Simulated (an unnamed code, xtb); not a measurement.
One start, two levels: Al(Me)2(OSiH3) (intended: SMILES [CH3][Al]([CH3])[O][SiH3]), reference geometry (rough xTB geometry).

```xyz
14

Al    -0.3896     0.3505     0.2537
C     -1.7449     1.2911    -0.8636
H     -1.2957     2.0584    -1.5028
H     -2.4978     1.7909    -0.2502
H     -2.2703     0.6054    -1.5352
C     -0.1274     0.4897     2.2246
H      0.7777    -0.0411     2.5360
H     -0.9587     0.0632     2.7911
H     -0.0324     1.5246     2.5610
O      0.6744    -0.6864    -0.5486
Si     1.7496    -1.6658    -1.2722
H      2.5514    -2.2922    -0.2172
H      2.5727    -0.8272    -2.1467
H      0.9908    -2.6610    -2.0300
```
Charge 0, spin multiplicity 1.

With GFN2-xTB (xtb) the first stationary point (very flat minimum (lowest mode 9i cm⁻¹; its symmetry is not resolved)) lies 0.17 kcal/mol below the start; the intended bonds are there; point group C1, close to Cs.

Question: What does B3LYP (VWN5)/def2-TZVP, restricted (unnamed code) give from the same start?

Answer: The same connectivity: the first stationary point (very flat minimum (lowest mode 12 cm⁻¹; its symmetry is not resolved)) lies 1.88 kcal/mol below the start; the intended bonds are there; point group C1.
Bond lengths (Å): Al1–C2 1.954, Al1–C6 1.954, Al1–O10 1.698, C2–H3 1.095, C2–H4 1.093, C2–H5 1.094, C6–H7 1.092, C6–H8 1.095, C6–H9 1.095, O10–Si11 1.624, Si11–H12 1.485, Si11–H13 1.485, Si11–H14 1.485; angles (°): C2–Al1–C6 124.3, C2–Al1–O10 117.3, C6–Al1–O10 118.5, Al1–C2–H3 110.8, Al1–C2–H4 112.7, Al1–C2–H5 111.4, H3–C2–H4 107.4, H3–C2–H5 106.4, H4–C2–H5 108.0, Al1–C6–H7 112.7, Al1–C6–H8 110.8, Al1–C6–H9 111.3, H7–C6–H8 107.6, H7–C6–H9 108.0 (the first ones only).  Bonds are judged by distance (1.2 times the sum of covalent radii, 1.32 for bridging hydrogen, 1.5 where pieces are held stiffly; atoms across a flat four-ring of two O, N, S or halogen bridges, and doubly bridged s-block atoms, are not joined).
